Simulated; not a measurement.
Input:

Input:
```yaml
crystal:
  periodic: [false, false, false]
  atoms:
    - {symbol: Al, position_ang: [0.06502102, -0.52661926, 0.24816660]}
    - {symbol: H, position_ang: [0.75888442, -0.04583523, 1.60646589]}
    - {symbol: H, position_ang: [-0.28163757, 0.96790176, -0.48493914]}
    - {symbol: H, position_ang: [-0.53944945, -0.34968088, -1.38228836]}
basis:
  gaussian:
    orbitals: def2-TZVP
hamiltonian:
  xc: b3lyp
  dispersion: d3bj
magnetization: {spin_polarized: true, initial_magnetization: 2}
relax: {f_tol: 0.002, max_steps: 150}
```

Problem. Predict the final energy of AlH3 relaxed in the triplet state (an excited state; the ground state is the closed-shell singlet).

Solution. -244.12948 Eh (B3LYP-D3(BJ)/def2-TZVP). The relaxed triplet is not trigonal planar: two H atoms pair up as a stretched H2 bound side-on to AlH. The basis has 55 functions.
